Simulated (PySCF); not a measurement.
These are B3LYP-D3(BJ)/def2-TZVP // PBE-D3(BJ)/def2-SVP (PySCF 2.14.0) values and carry that method's errors. Isolated molecules, 0 K electronic values unless said otherwise. B3LYP has the VWN-RPA correlation part, as in Gaussian. 

Reference species: [Mo(Cl)6] (neutral, multiplicity 1).

```yaml
coordination_number: 6
HOMO–LUMO gap: 2.82 eV
LUMO: -6.09 eV
HOMO: -8.91 eV
```

Changed species: [Mo(Cl)3(CH3)3] (3 of 6 Cl replaced by CH3; the reference has 0 of 6 Cl replaced by CH3).

Q: What does the change do to the coordination number, HOMO–LUMO gap, LUMO and HOMO?

A: the coordination number hardly moves; the HOMO–LUMO gap rises by 0.36 eV, to 3.18 eV; the LUMO rises by 1.56 eV, to -4.53 eV; the HOMO increases by 1.20 eV, to -7.71 eV.
